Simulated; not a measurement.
Program: an electronic-structure code.

input.yaml

```yaml
crystal:
  periodic: [false, false, false]
  atoms:
    - { symbol: B, position_ang: [-1.185517, 0.90378, -1.348754] }
    - { symbol: Al, position_ang: [0.616778, 0.108141, -0.554287] }
    - { symbol: C, position_ang: [0.692632, -0.074587, 1.433502] }
    - { symbol: "N", position_ang: [0.398051, -1.226363, 0.922516] }
    - { symbol: H, position_ang: [-2.265349, 0.336663, -1.260816] }
    - { symbol: H, position_ang: [-1.237916, 1.990263, -1.907098] }
    - { symbol: H, position_ang: [2.014891, -0.091027, -1.317074] }
    - { symbol: H, position_ang: [0.804396, 0.089987, 2.529183] }
    - { symbol: H, position_ang: [0.250634, -2.083358, 1.485828] }
basis:
  gaussian: { orbitals: def2-SVP }
hamiltonian:
  xc: pbe
  dispersion: d4
neb:
  order_check: false
  images: 1
  f_tol: 0.05
  max_iterations: 8
  initial_path: idpp
  climbing: true
  final_atoms:
    - { symbol: B, position: [-0.92378094, 0.26384788, -0.72594694] }
    - { symbol: Al, position: [1.19168764, 0.60655065, -0.82359984] }
    - { symbol: C, position: [0.78748241, -0.4202933, 0.94067745] }
    - { symbol: "N", position: [-0.48224883, -0.42641842, 0.64172623] }
    - { symbol: H, position: [-1.66735654, 1.21701412, -0.50238313] }
    - { symbol: H, position: [-1.42438001, -0.56722972, -1.48086205] }
    - { symbol: H, position: [2.68639135, 1.05341901, -1.24333734] }
    - { symbol: H, position: [1.09158032, -0.90377756, 1.89471935] }
    - { symbol: H, position: [-1.17077539, -0.86961365, 1.28200628] }
```

Command:

```bash
$ dft run input.yaml --threads 1 --pin off --max-ram 2048MiB --backend cpu --events-out ev --progress --plain --runs-dir out
```

**Question.** What happens when this is run?

**Answer.** The program refused the input.

```
Error: 9 input errors — fix all and re-run
  1. invalid value for `neb.final_atoms`: atom 0 takes position alone, and under basis.gaussian position_ang alone
  2. invalid value for `neb.final_atoms`: atom 1 takes position alone, and under basis.gaussian position_ang alone
  3. invalid value for `neb.final_atoms`: atom 2 takes position alone, and under basis.gaussian position_ang alone
  4. invalid value for `neb.final_atoms`: atom 3 takes position alone, and under basis.gaussian position_ang alone
  5. invalid value for `neb.final_atoms`: atom 4 takes position alone, and under basis.gaussian position_ang alone
  6. invalid value for `neb.final_atoms`: atom 5 takes position alone, and under basis.gaussian position_ang alone
  7. invalid value for `neb.final_atoms`: atom 6 takes position alone, and under basis.gaussian position_ang alone
  8. invalid value for `neb.final_atoms`: atom 7 takes position alone, and under basis.gaussian position_ang alone
  9. invalid value for `neb.final_atoms`: atom 8 takes position alone, and under basis.gaussian position_ang alone
```

Time and hardware: the PBE-D4/def2-SVP path search behind this (9 atoms in its input) lasted 0.02 s of wall time on one thread of Arm Neoverse V2. The host was shared, and the program was a development build.
